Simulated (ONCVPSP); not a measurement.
# Plane-wave convergence, ONCV potential for Mn (Z = 25)

Mn, optimised norm-conserving Vanderbilt (ONCV), made with ONCVPSP 4.0.1 (PBEsol, scalar-relativistic). Core [Ne], reference 3s2 3p6 3d5 4s2. Waves: 3s+4s: rc 1.20 bohr, ncon 4, nbas 7, qcut 8.9 1/bohr, 2 projectors; 3p: rc 1.00 bohr, ncon 4, nbas 7, qcut 7.3 1/bohr, 3 projectors, debl 0.3 Ha; 3d: rc 1.70 bohr, ncon 4, nbas 8, qcut 8.1 1/bohr, 2 projectors, debl 2 Ha; f scattering state at 0.15 Ha: rc 1.75 bohr, ncon 4, nbas 8, qcut 6.5 1/bohr, 1 projector. Local part: polynomial inside 0.95 bohr (lpopt 5, dvloc0 1 Ha). Core correction: polynomial model core, fcfact 0.7.

In the p channel the program set the typed energies aside and used -2.002, 0.250, 0.550 Ha.

Q: For each optimised wave give the share of its norm inside rc, the residual kinetic energy above qcut (Ha) and the cutoffs (Ha) for errors of 10, 1, 0.1 and 0.01 mHa per electron.

A:

```
         wave  norm inside rc  residual KE  10 mHa  1 mHa  0.1 mHa  0.01 mHa
           3s           0.867      7.9e-05    25.1   32.7     39.0      83.9
           4s           0.031      2.5e-05    15.2   27.7     35.4      50.7
           3p           0.657      1.4e-03    21.8   27.7     57.2     137.8
p projector 2           0.053      3.4e-04    17.4   24.0     31.3      79.4
p projector 3           0.025      1.9e-04    15.4   22.4     28.7      54.0
           3d           0.804      1.2e-04    24.8   29.2     35.2      81.5
d projector 2           0.121      5.6e-04    26.0   31.5     65.0     104.2
f projector 1           0.000      1.4e-08     0.3    0.7      1.7       5.3
```

The occupied waves need 33 Ha and 57 Ha for 1 and 0.1 mHa. Rows with under 1 % of the norm inside rc give no meaningful cutoff. Note: ghosts flagged at negative energy: p at -3722.3 eV; no localised positive-energy state flagged. A true bound ghost makes a file unfit for plane-wave use.

The ONCVPSP run behind this needed 4.2 s of wall time on one thread (processor not recorded).
